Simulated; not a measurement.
`BN[SiH2]C` + CH₃OH → `BOC` + `C[SiH2]N`  (ligand exchange at a B–N bond)

Program: an electronic-structure code. Geometries: PBE0-D4/def2-TZVP. ΔE: electronic, gas phase. CBS: MP2 limit from def2 TZ/QZ plus the TZ coupled-cluster correction, frozen cores. This one scheme is used for every species. Functionals use def2-TZVPP. HSE06 is defined as in plane-wave codes. Each species was taken in one conformer, which may not be the lowest.

`BN[SiH2]C`:

```xyz
12

B    -0.417   -2.159    0.146
N    -0.843   -0.833    0.033
Si    0.020    0.485   -0.730
C     0.708    1.678    0.526
H    -1.105   -2.959    0.713
H     0.638   -2.472   -0.330
H    -1.738   -0.609    0.446
H    -0.926    1.208   -1.624
H     1.105   -0.125   -1.536
H     1.225    2.503    0.027
H    -0.088    2.105    1.141
H     1.419    1.178    1.187
```

CH₃OH:

Z-matrix (Å, degrees):
```
C
O 1 1.409
H 1 1.097 2 112.4
H 1 1.090 2 107.0 3 -118.5
H 1 1.097 2 112.4 3 123.0
H 2 0.959 1 108.5 3 -61.6
```

`BOC`:

```xyz
8

B    -0.052    0.692    1.157
O     0.338    0.639   -0.122
C     0.081   -0.482   -0.944
H    -0.644   -0.233    1.649
H     0.217    1.688    1.764
H    -0.463   -1.258   -0.398
H    -0.508   -0.160   -1.805
H     1.031   -0.884   -1.301
```

`C[SiH2]N`:

Cartesian coordinates in Å:
```
C 0.117 -0.898 -1.066
Si -0.577 0.072 0.376
N 0.483 1.211 1.111
H -0.633 -1.591 -1.459
H 0.990 -1.483 -0.765
H 0.420 -0.233 -1.880
H -0.982 -0.890 1.437
H -1.767 0.831 -0.098
H 1.243 0.904 1.695
H 0.706 2.078 0.650
```

**Question.** Is it downhill or uphill in electronic energy at CCSD(T)/CBS, and by how much? (An estimate is asked.)

**Answer.** The program gave: Downhill: ΔE = -7.6 kJ/mol.

**Question.** What do these levels give: B97M-V, HSE06-D4, PBE-QIDH, PBE0, CAM-B3LYP, SCS-MP2/def2-TZVPP? (Estimate.)

**Answer.** Computed: B97M-V -11.2, HSE06-D4 -5.6, PBE-QIDH -7.1, PBE0 -7.1, CAM-B3LYP -13.3, SCS-MP2/def2-TZVPP -8.7 kJ/mol.

Largest T1 diagnostic among the species: 0.014.

Leaving LDA and LC-ωPBE aside and taking each functional with its dispersion term where it has one, the values, not all of them listed here, spread over 6.7 kJ/mol, from CAM-B3LYP-D4 to revPBE-D4. In def2-TZVPP, CCSD(T) changes the Hartree–Fock value by +5.4 kJ/mol (the triples alone add +0.4 kJ/mol) and MP2 changes it by +5.5 kJ/mol.

Wall times of runs on species here (6 to 12 atoms): revPBE-D4/def2-TZVPP single point (4 runs), 0.75 to 4.3 s each on 2 to 4 threads; PBE-D4/def2-TZVPP single point (4 runs), 0.9 to 4.6 s each on 2 to 4 threads; LC-wPBE/def2-TZVPP single point (2 runs), 0.95 to 4.2 s each on 2 to 4 threads; B3LYP-D4/def2-TZVPP single point (4 runs), 1.2 to 7.5 s each on 2 to 4 threads; CCSD(T)/def2-TZVPP single point (4 runs), 3.9 to 50 s each on 2 to 4 threads, plus one NVIDIA H100 GPU for one of the runs; PBE0-D4/def2-TZVP vibrational analysis (4 runs), 28 s to 3.8 min each on 2 to 4 threads. The processor was Arm Neoverse V1 (where recorded). Some hosts and some GPUs were shared, so the times are rough. The program was a development build.
